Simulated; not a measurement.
All-electron atom: the lawrencium ion Lr4+ in [Rn] 5f13. Calculated with a radial shooting solver on a logarithmic mesh with Libxc functionals: scalar-relativistic Kohn-Sham, Wu-Cohen GGA, spin-polarised, spherical densities, point nucleus; open shells are filled with parallel spins first (spin-orbit coupling, left out, can overturn this in heavy ions).

Radial electron density D(r) = 4 pi r^2 rho(r):

```
   r/bohr * D(r) (the largest magnitude, 209, reaches the edge; | marks zero)
0.0005686 |     *
0.0006619 |      *
0.0007706 |       *
  0.00089 |         *
 0.001036 |           *
 0.001206 |             *
 0.001404 |               *
 0.001635 |                  *
 0.001903 |                    *
 0.002215 |                       *
 0.002579 |                           *
 0.002979 |                              *
 0.003467 |                                 *
 0.004037 |                                   *
 0.004699 |                                      *
 0.005471 |                                       *
 0.006369 |                                        *
 0.007414 |                                        *
 0.008632 |                                       *
 0.009968 |                                     *
   0.0116 |                                   *
  0.01351 |                                  *
  0.01573 |                                   *
  0.01831 |                                     *
  0.02132 |                                         *
  0.02481 |                                              *
  0.02889 |                                                   *
  0.03336 |                                                      *
  0.03884 |                                                      *
  0.04521 |                                                  *
  0.05264 |                                              *
  0.06128 |                                           *
  0.07134 |                                            *
  0.08305 |                                                 *
  0.09668 |                                                     *
   0.1117 |                                                    *
     0.13 |                                              *
   0.1513 |                                      *
   0.1762 |                                  *
   0.2051 |                                     *
   0.2388 |                                        *
   0.2779 |                                     *
   0.3236 |                             *
   0.3737 |                    *
    0.435 |               *
   0.5065 |              *
   0.5896 |              *
   0.6864 |            *
   0.7991 |          *
   0.9302 |       *
    1.083 |     *
    1.251 |   *
    1.456 |  *
    1.695 | *
    1.973 |*
    2.297 *
    2.674 *
    3.113 *
    3.624 *
    4.186 *
    4.873 *
```

D(r) has 5 maxima, at r = 0.00663, 0.0356, 0.101, 0.243, 0.553 bohr, and minima at 0.0143, 0.0633, 0.176, 0.491 bohr, inside which lie 1.81, 10.69, 30.31, 63.42 electrons.

Cost: the calculation behind this took 0.42 s (wall time) on one thread (processor not recorded).
